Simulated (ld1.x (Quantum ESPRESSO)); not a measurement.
# At (Z = 85), TM: configuration errors across variants

```
Element                 : astatine
Generator               : ld1.x (Quantum ESPRESSO) 7.5
Type                    : norm-conserving Troullier–Martins (Kleinman–Bylander form)
Functional              : LDA (PZ)
Relativity              : scalar-relativistic
Frozen core             : [Xe] 4f14
Valence charge          : 17
Reference configuration : 5d10 6s1.75 6p5.25
Partial waves           : 6p (bound): rc 1.70 bohr; 5d (bound): rc 1.20 bohr; 6s (bound): rc 1.75 bohr
Local potential         : the s channel
Core correction         : Bessel-smoothed model core inside 1.15 bohr
```

All-electron excitation energies from the reference (eV): (1) 5d10 6s2 6p5 -3.213; (2) 5d10 6s2 6p4 7.480; (3) 5d10 6s2 6p3 26.441; (4) 5d10 6s2 6p1 91.918; (5) 5d10 6s2 6p5.3 -4.943; (6) 5d10 6s2 6p2 54.396; (7) 5d10 6s2 6p4.5 1.153; (8) 5d10 6s1.75 6p5.25 spin -0.111; (9) 5d10 6s2 6p5 spin -3.323.

Spin tests fill each open shell by Hund’s rule, majority spin first.

A true bound ghost makes a file unfit for plane-wave use even where its test errors are small: the radial tests pick states by their node count and pass the ghost by.

Errors AE − PS in meV (a dash: test not solved or not reliable):

| change | (1) | (2) | (3) | (4) | (5) | (6) | (7) | (8) | (9) | bound ghosts |
| --- | --- | --- | --- | --- | --- | --- | --- | --- | --- | --- |
| base | +0.7 | -3.1 | -4.0 | -9.6 | +2.0 | -3.3 | -1.4 | +0.7 | +0.9 | none |
| wave 6s (bound): rc 1.75 bohr becomes 6s (bound): rc 1.20 bohr | +1.1 | -9.4 | -22 | -34 | +3.3 | -33 | -3.6 | +1.8 | +3.5 | p, s (extra level of the local part) |
| wave 6s (bound): rc 1.75 bohr becomes 6s (bound): rc 1.36 bohr | +0.3 | -4.8 | -7.6 | +2.4 | +1.7 | -5.6 | -2.2 | +0.5 | +0.6 | none |
| wave 6s (bound): rc 1.75 bohr becomes 6s (bound): rc 1.56 bohr | +0.7 | -3.2 | -3.7 | -3.2 | +2.0 | -1.4 | -1.4 | +0.6 | – | none |
| wave 6s (bound): rc 1.75 bohr becomes 6s (bound): rc 1.72 bohr | +0.6 | -3.1 | -3.9 | -8.7 | +2.0 | -3.0 | -1.4 | +0.7 | +0.9 | none |
| wave 6s (bound): rc 1.75 bohr becomes 6s (bound): rc 1.88 bohr | +0.6 | -3.1 | -4.1 | -9.8 | +2.0 | -3.4 | -1.5 | +0.7 | +0.8 | none |
| wave 6s (bound): rc 1.75 bohr becomes 6s (bound): rc 2.02 bohr | +0.6 | -3.1 | -3.4 | -4.2 | +1.9 | -1.0 | -1.4 | +0.5 | +0.9 | none |
| wave 6s (bound): rc 1.75 bohr becomes 6s (bound): rc 2.26 bohr | +0.5 | -3.0 | -0.5 | +17 | +1.9 | +8.5 | -1.7 | 0.0 | +0.8 | none |
| wave 6s (bound): rc 1.75 bohr becomes 6s (bound): rc 2.64 bohr | -1.0 | -2.0 | +15 | +113 | +1.2 | +55 | -3.0 | -1.7 | -0.1 | none |

(1) Give the same row for: wave 6s (bound): rc 1.75 bohr becomes 6s (bound): rc 2.44 bohr.

Answers

(1) 0.0, -2.8, +4.1, +48, +1.7, +23, -2.0, -0.5, +0.6; bound ghosts: none.

Timing: 10 timed runs behind this took 1.6 to 2.5 s of wall time each (median 1.7 s), on one thread (processor not recorded).
